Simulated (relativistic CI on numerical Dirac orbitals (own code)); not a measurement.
Electric-dipole transitions in Rf⁵⁴⁺

Calculated at this level of theory: Dirac-Coulomb-Breit CI, separate exchange-only KLI orbitals for each configuration, a model potential for QED, unscaled Slater integrals (own radial code, finite nucleus).

Configurations in the expansion (outside the closed core [Ar] 3d10): 4s2.4p6.4d10.4f4, 4s2.4p6.4d9.4f5, 4s2.4p6.4d10.4f3.5s, 4s2.4p5.4d10.4f5, 4s2.4p6.4d10.4f3.5p, 4s2.4p6.4d10.4f2.5s2, 4s.4p6.4d10.4f5, 4s2.4p6.4d9.4f4.5s, 4s2.4p6.4d10.4f2.5s.5p, 4s2.4p6.4d10.4f3.5d, 4s2.4p6.4d9.4f3.5s2, 4s2.4p6.4d10.4f2.5p2, 4s2.4p6.4d10.4f2.5s.5d, 4s2.4p6.4d10.4f3.5f, 4p6.4d10.4f6, 4s2.4p6.4d10.4f2.5p.5d, 4s2.4p6.4d10.4f3.5g, 4s2.4p6.4d10.4f3.6s, 4s2.4p5.4d10.4f3.5s2, 4s2.4p6.4d10.4f3.6d. Levels of other configurations are missing.

```csv
λ vac (Å),Lower,Upper,A (s⁻¹),log gf,S velocity/length
27.567,4s2.4p6.4d10.4f4 3H_4 [1],4s2.4p6.4d9.4f5 3G°_3 [381],3.05e+11,-0.61,0.68
27.991,4s2.4p6.4d10.4f4 3H_4 [1],4s2.4p6.4d9.4f5 3G°_5 [335],8.40e+10,-0.96,0.72
28.004,4s2.4p6.4d10.4f4 3F_2 [2],4s2.4p6.4d9.4f5 3G°_3 [381],2.92e+12,0.38,0.71
28.061,4s2.4p6.4d10.4f4 3F_2 [2],4s2.4p6.4d9.4f5 3G°_3 [371],1.28e+11,-0.98,0.71
28.209,4s2.4p6.4d10.4f4 3H_4 [1],4s2.4p6.4d9.4f5 3G°_5 [316],1.29e+12,0.23,0.72
28.223,4s2.4p6.4d10.4f4 3H_4 [1],4s2.4p6.4d9.4f5 3H°_4 [314],1.66e+11,-0.75,0.70
28.225,4s2.4p6.4d10.4f4 3H_4 [1],4s2.4p6.4d9.4f5 5K°_5 [313],1.97e+12,0.41,0.72
28.254,4s2.4p6.4d10.4f4 3H_4 [1],4s2.4p6.4d9.4f5 3G°_5 [309],1.37e+12,0.26,0.72
28.371,4s2.4p6.4d10.4f4 3H_4 [1],4s2.4p6.4d9.4f5 3H°_4 [301],4.28e+11,-0.33,0.70
28.404,4s2.4p6.4d10.4f4 3H_4 [1],4s2.4p6.4d9.4f5 3H°_4 [295],1.01e+12,0.04,0.69
28.439,4s2.4p6.4d10.4f4 3H_4 [1],4s2.4p6.4d9.4f5 3H°_4 [291],4.31e+11,-0.33,0.70
28.479,4s2.4p6.4d10.4f4 3H_4 [1],4s2.4p6.4d9.4f5 3H°_4 [288],2.44e+11,-0.57,0.69
28.511,4s2.4p6.4d10.4f4 3H_4 [1],4s2.4p6.4d9.4f5 3F°_4 [284],1.74e+11,-0.72,0.69
28.567,4s2.4p6.4d10.4f4 3H_4 [1],4s2.4p6.4d9.4f5 3H°_5 [273],8.67e+10,-0.93,0.70
28.605,4s2.4p6.4d10.4f4 3H_4 [1],4s2.4p6.4d9.4f5 3H°_4 [269],3.35e+11,-0.43,0.68
28.897,4s2.4p6.4d10.4f4 3F_2 [2],4s2.4p6.4d9.4f5 3D°_1 [293],1.15e+12,-0.36,0.69
28.980,4s2.4p6.4d10.4f4 3F_2 [2],4s2.4p6.4d9.4f5 3D°_1 [283],3.43e+11,-0.89,0.67
29.126,4s2.4p6.4d10.4f4 5I_5 [4],4s2.4p6.4d9.4f5 3G°_5 [385],7.96e+10,-0.95,0.69
29.132,4s2.4p6.4d10.4f4 5I_5 [4],4s2.4p6.4d9.4f5 3H°_6 [383],6.59e+10,-0.96,0.72
29.142,4s2.4p6.4d10.4f4 3F_2 [2],4s2.4p6.4d9.4f5 3F°_2 [263],9.63e+11,-0.21,0.71
29.150,4s2.4p6.4d10.4f4 5I_5 [4],4s2.4p6.4d9.4f5 3H°_5 [380],1.23e+11,-0.76,0.68
29.191,4s2.4p6.4d10.4f4 5I_5 [4],4s2.4p6.4d9.4f5 3I°_5 [374],1.20e+11,-0.77,0.68
29.213,4s2.4p6.4d10.4f4 3F_2 [2],4s2.4p6.4d9.4f5 3F°_2 [254],1.52e+11,-1.01,0.71
29.223,4s2.4p6.4d10.4f4 5I_5 [4],4s2.4p6.4d9.4f5 3H°_6 [370],1.78e+11,-0.53,0.71
29.302,4s2.4p6.4d10.4f4 5I_5 [4],4s2.4p6.4d9.4f5 3K°_6 [363],1.04e+11,-0.76,0.70
29.318,4s2.4p6.4d10.4f4 5I_5 [4],4s2.4p6.4d9.4f5 3I°_5 [361],1.42e+11,-0.70,0.68
29.325,4s2.4p6.4d10.4f4 5I_5 [4],4s2.4p6.4d9.4f5 3I°_6 [360],4.91e+11,-0.08,0.71
29.352,4s2.4p6.4d10.4f4 3H_4 [1],4s2.4p6.4d9.4f5 3F°_3 [188],6.36e+11,-0.24,0.68
29.376,4s2.4p6.4d10.4f4 3H_4 [1],4s2.4p6.4d9.4f5 3G°_3 [187],4.31e+11,-0.41,0.68
29.414,4s2.4p6.4d10.4f4 5I_5 [4],4s2.4p6.4d9.4f5 3H°_6 [352],9.12e+10,-0.81,0.70
29.471,4s2.4p6.4d10.4f4 5I_4 [5],4s2.4p6.4d9.4f5 3I°_5 [374],9.98e+10,-0.84,0.71
29.472,4s2.4p6.4d10.4f4 3F_2 [2],4s2.4p6.4d9.4f5 5G°_2 [220],2.48e+11,-0.79,0.68
29.491,4s2.4p6.4d10.4f4 5I_5 [4],4s2.4p6.4d9.4f5 3H°_4 [345],3.63e+11,-0.37,0.68
29.509,4s2.4p6.4d10.4f4 3M_8 [10],4s2.4p6.4d9.4f5 3L°_9 [399],8.61e+10,-0.67,0.70
29.532,4s2.4p6.4d10.4f4 5I_5 [4],4s2.4p6.4d9.4f5 3F°_4 [341],1.07e+11,-0.90,0.67
29.541,4s2.4p6.4d10.4f4 3K_6 [7],4s2.4p6.4d9.4f5 3I°_7 [386],2.42e+11,-0.32,0.70
29.590,4s2.4p6.4d10.4f4 5I_4 [5],4s2.4p6.4d9.4f5 3D°_3 [362],2.97e+11,-0.56,0.67
29.610,4s2.4p6.4d10.4f4 3L_7 [8],4s2.4p6.4d9.4f5 3I°_7 [386],1.22e+11,-0.62,0.68
29.626,4s2.4p6.4d10.4f4 3K_6 [7],4s2.4p6.4d9.4f5 3I°_7 [373],2.46e+11,-0.31,0.70
29.657,4s2.4p6.4d10.4f4 3L_7 [8],4s2.4p6.4d9.4f5 3K°_8 [375],2.44e+11,-0.26,0.69
29.695,4s2.4p6.4d10.4f4 3L_7 [8],4s2.4p6.4d9.4f5 3I°_7 [373],1.28e+11,-0.60,0.68
29.699,4s2.4p6.4d10.4f4 3M_8 [10],4s2.4p6.4d9.4f5 3L°_9 [377],1.94e+11,-0.31,0.70
29.704,4s2.4p6.4d10.4f4 3M_8 [10],4s2.4p6.4d9.4f5 3K°_8 [375],1.58e+11,-0.45,0.66
29.709,4s2.4p6.4d10.4f4 5I_4 [5],4s2.4p6.4d9.4f5 3I°_5 [350],8.17e+10,-0.92,0.70
30.763,4s2.4p6.4d10.4f4 3M_8 [10],4s2.4p6.4d9.4f5 3L°_9 [287],7.98e+10,-0.67,0.67
```

Terms are leading LS components. Brackets give the number of a level in order of energy, since labels repeat. The list gives strong lines, with weight on those to low levels, among the lowest 400 of 9864 levels, so that lines to higher ones, which can be the strongest, are missing. Levels whose partners in the same complex of configurations lie outside the list can be far off, and so can their lines. Rates are taken at the computed energies, electric ones in the length gauge. A velocity-to-length ratio far from 1 marks an uncertain rate.

At this charge energies of transitions that change n are usually good to better than 1 %, and those within a shell (Δn = 0) to a few per cent.

LS names give the leading component of a level, which can be under half, so a name can repeat, a term be missing and a line seem to break the LS rules.

Cost: the run behind this took 16 s of wall time on one thread (processor not recorded).
